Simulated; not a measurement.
Stepwise reaction of `O[SiH2]/C=C\[SiH2]O` with hydrogen, as a gas-phase model of exchange steps in deposition or etching. ΔE in kJ/mol.

Calculated with an electronic-structure code (gas phase, PBE0-D4/def2-TZVP geometries, no zero-point term in ΔE). CCSD(T)/CBS is the MP2 limit (def2-TZVPP, def2-QZVPP) plus CCSD(T) − MP2 in def2-TZVPP, frozen cores. This one scheme is used for every species. Double bonds are as drawn, so ΔE can hold a change between cis and trans. Functionals use def2-TZVPP. B3LYP here is the variant with VWN-RPA as its local correlation; programs differ in this. One conformer a species, not always the lowest.

| step | reaction | PBE-D4 | B3LYP-D4 | ωB97M-V | CCSD(T)/CBS |
| --- | --- | --- | --- | --- | --- |
| 1 | `O[SiH2]/C=C\[SiH2]O` + H₂ → `O[SiH2]/C=C/[SiH3]` + H₂O | 74.3 | 80.7 | 78.0 | 73.8 |
| 2 | `O[SiH2]/C=C/[SiH3]` + H₂ → `[SiH3]/C=C/[SiH3]` + H₂O | 65.5 | 72.1 | 72.6 | 69.6 |

**Question.** By hand: ΔE of the 2 steps together at CCSD(T)/CBS.

**Answer.** (73.8) + (69.6) = 143.4 kJ/mol, or 71.7 kJ/mol a step.

In ΔE the steps differ by no more than 4.2 kJ/mol. All are uphill at CCSD(T)/CBS. PBE-D4 differs from CCSD(T)/CBS by -4.1 to 0.5 kJ/mol a step. Isolated molecules leave out the surface, adducts and barriers. Largest T1 diagnostic: 0.012.

Wall times of runs on species here: PBE0-D4/def2-TZVP vibrational analysis (4 runs), 0.15 s to 2.9 min each. They ran on 2 to 4 threads of AMD EPYC 7R13 (where recorded), plus one NVIDIA H100 GPU for one of the runs. Some shared hosts and GPUs; development build.
